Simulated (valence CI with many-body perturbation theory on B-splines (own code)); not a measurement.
# Cf⁴⁸⁺: magnetic and hyperfine properties of the levels

Calculated by valence CI with perturbative core correlation (CI+MBPT): four valence electrons over a frozen Dirac-Fock core [Kr] 4d10, radial functions for each j: 8 s, 8 p, 9 d, 9 f, 6 g, 3 h, 2 i, with the one-electron correlation potential Σ1 (screened to all orders), the two-electron term Σ2, the three-electron term Σ3, Breit, model QED; selected single and double excitations, second order for the rest, scaled by the run's own slope (own B-spline code, finite nucleus).

The last digits are not significant, and no measured levels were compared; by estimate large intervals hold to a few tenths of a per cent, small ones and those within an open d or f shell to about a per cent. Core correlation moves these levels by up to 11000 cm⁻¹, and in measured spectra 5 to 20 % of such shifts remained as error; rates that hang on mixing are uncertain with them. Only levels of the ground parity were solved; by the run's estimate the other parity begins above the list, which can be wrong where configurations are misplaced.

A/g_I is the dipole constant over the nuclear g factor μ/I (μ in nuclear magnetons, uniformly magnetised nucleus), B/Q the quadrupole constant per barn. Both hold the static response of the core; the bare values leave it out. Large factors of s and p1/2 electrons are usually good to 5 to 10 %; those of open d and f shells near neutrality can be off by tens of per cent, and small factors of p3/2, d and f electrons come from cancelling terms and can be off by a factor of two or in sign, in half-filled shells by more. B is blank for J = 1/2, where it vanishes, and for nearly pure S terms. Energies count from the lowest level. Levels with J = 0 are left out.

Levels are named by their leading jj configuration (3d3/2^4 stands for four electrons in 3d with j = 3/2), which in mixed levels can hold well under half, so a name can repeat and another be missing. Letters in brackets count levels of one name in rising energy.

| Level | E (eV) | g | A/g_I (MHz) | A/g_I bare | B/Q (MHz/b) | B/Q bare |
| --- | --- | --- | --- | --- | --- | --- |
| (4f5/2^4) J=4 | 0.000 | 0.765 | 17000 | 16400 | -12300 | -11300 |
| (4f5/2^4) J=2 | 6.094 | 0.857 | 16100 | 16000 | 10900 | 10000 |
| (4f5/2^3 4f7/2) J=5 [a] | 16.706 | 0.939 | 12900 | 12900 | -8710 | -8020 |
| (4f5/2^3 4f7/2) J=4 [a] | 20.375 | 0.952 | 13400 | 13600 | -12100 | -11000 |
| (4f5/2^3 4f7/2) J=1 [a] | 21.677 | 0.251 | 31600 | 29500 | 2530 | 2280 |
| (4f5/2^3 4f7/2) J=6 [a] | 21.951 | 0.969 | 12600 | 12800 | -761 | -775 |
| (4f5/2^3 4f7/2) J=7 | 23.077 | 0.986 | 12400 | 12700 | 8230 | 7340 |
| (4f5/2^3 4f7/2) J=3 [a] | 23.366 | 0.959 | 13300 | 13500 | -10700 | -9700 |
| (4f5/2^3 4f7/2) J=2 [a] | 23.775 | 0.769 | 17600 | 17100 | -5560 | -4980 |
| (4f5/2^3 4f7/2) J=8 | 23.805 | 0.999 | 12200 | 12600 | 17400 | 15600 |
| (4f5/2^3 4f7/2) J=3 [b] | 24.536 | 1.057 | 10100 | 10500 | 12800 | 11600 |
| (4f5/2^3 4f7/2) J=2 [b] | 25.828 | 1.319 | 4530 | 5960 | -4800 | -4560 |
| (4f5/2^3 4f7/2) J=5 [b] | 28.185 | 1.055 | 10600 | 11100 | 1890 | 1460 |
| (4f5/2^3 4f7/2) J=4 [b] | 31.734 | 1.122 | 8960 | 9680 | 18100 | 16300 |
| (4f5/2^3 4f7/2) J=1 [b] | 34.436 | 1.492 | -2400 | -731 | 4750 | 4280 |
| (4f5/2^3 4f7/2) J=4 [c] | 36.429 | 1.100 | 9570 | 10200 | 1970 | 1660 |
| (4f5/2^2 4f7/2^2) J=6 [a] | 36.784 | 1.018 | 10900 | 11200 | 1340 | 1130 |
| (4f5/2^3 4f7/2) J=6 [b] | 37.645 | 1.043 | 10900 | 11400 | 11700 | 10500 |
| (4f5/2^3 4f7/2) J=5 [c] | 39.381 | 1.137 | 9270 | 10100 | 25300 | 23000 |
| (4f5/2^2 4f7/2^2) J=7 [a] | 39.755 | 1.045 | 10500 | 10900 | 1730 | 1460 |
| (4f5/2^3 4f7/2) J=2 [c] | 39.775 | 1.285 | 3980 | 5130 | 11700 | 10600 |
| (4f5/2^3 4f7/2) J=3 [c] | 39.934 | 1.162 | 7710 | 8540 | 1700 | 1430 |
| (4f5/2^2 4f7/2^2) J=8 [a] | 41.182 | 1.061 | 10400 | 10900 | 8990 | 7940 |
| (4f5/2^2 4f7/2^2) J=4 [a] | 41.992 | 0.997 | 12200 | 12500 | -11700 | -10500 |
| (4f5/2^2 4f7/2^2) J=5 [a] | 42.586 | 1.065 | 9510 | 9930 | -2790 | -2660 |
| (4f5/2^2 4f7/2^2) J=2 [a] | 42.960 | 0.976 | 12200 | 12400 | 2350 | 2050 |
| (4f5/2^2 4f7/2^2) J=3 [a] | 43.304 | 0.955 | 12700 | 12800 | -9090 | -8250 |
| (4f5/2^2 4f7/2^2) J=1 [a] | 44.439 | 1.010 | 12000 | 12400 | -1500 | -1410 |
| (4f5/2^2 4f7/2^2) J=2 [b] | 45.034 | 1.292 | 3710 | 4860 | 730 | 659 |
| (4f5/2^2 4f7/2^2) J=9 | 45.239 | 1.032 | 10900 | 11300 | 26400 | 23900 |
| (4f5/2^2 4f7/2^2) J=8 [b] | 45.650 | 1.008 | 11400 | 11800 | 13900 | 12700 |
| (4f5/2^2 4f7/2^2) J=4 [b] | 46.074 | 1.193 | 6220 | 7050 | 2070 | 1670 |
| (4f5/2^2 4f7/2^2) J=5 [b] | 46.901 | 1.040 | 11200 | 11700 | -4130 | -3750 |
| (4f5/2^2 4f7/2^2) J=2 [c] | 47.227 | 0.730 | 19500 | 19000 | 1230 | 1260 |
| (4f5/2^2 4f7/2^2) J=6 [b] | 47.248 | 1.033 | 10900 | 11300 | 397 | 324 |
| (4f5/2^2 4f7/2^2) J=7 [b] | 48.552 | 1.041 | 11100 | 11500 | 8010 | 7260 |
| (4f5/2^2 4f7/2^2) J=3 [b] | 48.636 | 1.123 | 7890 | 8480 | 8360 | 7600 |
| (4f5/2^2 4f7/2^2) J=4 [c] | 48.870 | 1.037 | 9470 | 9700 | 14200 | 13000 |

Run time: the calculation behind this needed 3.6 min of wall time on one thread of Intel Xeon at 2.3 GHz. The host was shared with other jobs, which can slow a run.
